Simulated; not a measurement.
Worked example: the enthalpy of C2H3BrO + C2H6O → C2H4O2 + C2H5Br

Species: C2H3BrO (acetyl bromide) `CC(=O)Br`, singlet; C2H6O (ethanol) `CCO`, singlet; C2H4O2 (acetic acid) `CC(=O)O`, singlet; C2H5Br `CCBr`, singlet. The partners trade Br for OH; both sit on C, so the bond types are kept.

Shapes, held fixed at every level: PBE0-D4/def2-TZVP. Flexible molecules stand in one conformer, not always the lowest. Programs: an electronic-structure code. The zero-point and thermal terms to 298 K, harmonic and unscaled (PBE0-D4/def2-TZVP), stand in the table.

At B3LYP-D4/def2-TZVPP; 1 Eh = 2625.50 kJ/mol:

| species | energy (Eh) | H(298 K) − E (kJ/mol) | tabulated ΔfH (kJ/mol) |
| --- | --- | --- | --- |
| C2H3BrO | -2727.507781 | 138.2 | -190.4 |
| C2H6O | -155.118814 | 224.2 | -234.6 |
| C2H4O2 | -229.198060 | 177.3 | -432.2 |
| C2H5Br | -2653.454676 | 186.9 | -63.1 |

Q: Work out the reaction enthalpy at 298 K from the calculation and from the table of heats.

A: 
1. Electronic: (-229.198060) + (-2653.454676) − [(-2727.507781) + (-155.118814)] = -0.026141 Eh = -68.6 kJ/mol.
2. Zero-point and thermal: (177.3) + (186.9) − [(138.2) + (224.2)] = +1.8 kJ/mol.
3. Computed ΔH = -66.8 kJ/mol.
4. From the heats of formation (Active Thermochemical Tables, CRC Handbook of Chemistry and Physics): (-432.2) + (-63.1) − [(-190.4) + (-234.6)] = -70.3 kJ/mol.
5. Computed less tabulated: +3.5 kJ/mol. Tabulated heats carry uncertainties of their own.

Relativity is left out for Br.

Wall time of the runs with 7 to 9 atoms in the input: B3LYP-D4/def2-TZVPP single point (4 runs), 1.5 to 4 s each; PBE0-D4/def2-TZVP vibrational analysis (4 runs), 43 to 63 s each. They ran on 2 to 4 threads of Intel Xeon Platinum 8375C (where recorded). The times give a sense of scale, and aren't a controlled comparison. Some hosts were shared with other jobs. The program was a development build.
